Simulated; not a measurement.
Species: the rubidium ion Rb4+. Configuration: [Ar] 3d10 4s2 4p3. Method: Dirac Kohn-Sham, PBE, spin-unpolarised, spherical densities, finite nucleus; open shells are shared between the two j in proportion to 2j + 1; Fermi nuclear charge, rms radius 4.2036 fm; computed with a radial shooting solver on a logarithmic mesh with Libxc functionals.

Normalised radial functions P(r) = r R(r) (large component), r in bohr:

```
   r/bohr * 3p1/2, o 3d5/2, + 4s1/2 (the largest magnitude, 1.52, reaches the edge; | marks zero, & curves that meet)
  0.00156                             &+
 0.002048                             &+
 0.002666                             &+
   0.0035                             &+
 0.004593                             & +
 0.005981                             & +
 0.007851                             o*+
  0.01031                             o* +
  0.01342                             o *+
  0.01761                             o  &
  0.02312                             o  +*
   0.0301                             o  +  *
  0.03951                             |o+     *
  0.05186                             +o         *
  0.06753                           + | o          *
  0.08864                        +    |   o          *
   0.1164                       +     |      o     *
   0.1515                        +    |       *  o
   0.1989                           *+|               o
    0.261               *             |    +               o
   0.3399      *                      |        +              o
   0.4461  *                          |       +               o
   0.5856      *                      | +                  o
   0.7686              *      +       |              o
    1.001             +        *      |        o
    1.314            +              * |   o
    1.724                +            *o
    2.245                      +      &
    2.947                           + &
    3.869                             &
    5.037                             &
    6.612                             &
```

3p1/2: eigenvalue -283.37 eV, 1 radial node at r = 0.191 bohr, <r> = 0.511 bohr, 90 % of the charge inside 0.777 bohr. 3d5/2: eigenvalue -155.58 eV, 0 radial nodes, <r> = 0.524 bohr, 90 % of the charge inside 0.852 bohr. 4s1/2: eigenvalue -78.480 eV, 3 radial nodes at r = 0.0514, 0.209, 0.615 bohr, <r> = 1.36 bohr, 90 % of the charge inside 1.97 bohr.

Timing: the run behind this took 0.14 s of wall time on one thread (processor not recorded).
